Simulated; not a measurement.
Reactions of `C[Se][InH2]`.

Calculated with an electronic-structure code (gas phase, PBE0-D4/def2-TZVP geometries, no zero-point term in ΔE). CCSD(T)/CBS adds triple-zeta CCSD(T) − MP2 to the extrapolated MP2 energy (def2 sets, frozen cores). This one scheme is used for every species. Functionals use def2-TZVPP. B3LYP here is the variant with VWN-RPA as its local correlation; programs differ in this. def2 core potentials past Kr. For I, In, Se outer-core shells are correlated without core-valence functions, which leaves a few kJ/mol of doubt a bond. Scalar relativity is left out up to krypton. Each species was taken in one conformer, which may not be the lowest.

| reaction | B3LYP-D4 (kJ/mol) | PBE0-D4 (kJ/mol) | CCSD(T)/CBS(def2) (kJ/mol) |
| --- | --- | --- | --- |
| `C[Se][InH2]` + `Cl[C@H]1O[C@@H]1Cl` → `C[Se][InH][Cl]` + `ClC1CO1` | -183 | -179 | -189 |
| `C[Se][InH2]` + H₂Se → `[SeH][InH2]` + `C[SeH]` | -6 | -7 | -5 |
| `C[Se][InH2]` + CH₃OH → `C[O][InH2]` + `C[SeH]` | 77 | 87 | 80 |
| `C[Se][InH2]` + `[SiH3][SiH2]I` → `[SeH][InH2]` + `C[SiH]([SiH3])I` | -59 | -62 | -60 |
| `C[Se][InH2]` + H₂S → `[SH][InH2]` + `C[SeH]` | 14 | 13 | 17 |
| `C[Se][InH2]` + `CC#N` → `[CH3][InH2]` + `C[Se]C#N` | 156 | 158 | 156 |
| `C[Se][InH2]` + `C=C(C)C(=O)O` → `C=C(C)C(=O)OC` + `[SeH][InH2]` | 26 | 29 | 30 |
| `C[Se][InH2]` + HI → `[InH2][I]` + `C[SeH]` | -40 | -42 | -42 |
| `C[Se][InH2]` + PH₃ → `C[Se]P` + `[InH3]` | 96 | 94 | 104 |
| `C[Se][InH2]` + H–F → `[F][InH2]` + `C[SeH]` | 32 | 44 | 44 |

Largest T1 diagnostic: 0.017, for `C[O][InH2]`.

Wall times of runs on species here (2 to 15 atoms): PBE0-D4/def2-TZVPP single point (25 runs), 0.15 to 14 s each on 2 to 4 threads, plus one NVIDIA H100 GPU for one of the runs; PBE0-D4/def2-TZVP vibrational analysis (23 runs), 1.2 s to 7.5 min each on 2 to 4 threads. They ran on various AMD EPYC, Arm Neoverse and Intel Xeon processors (where recorded). Some hosts and some GPUs were shared, and the program was a development build.
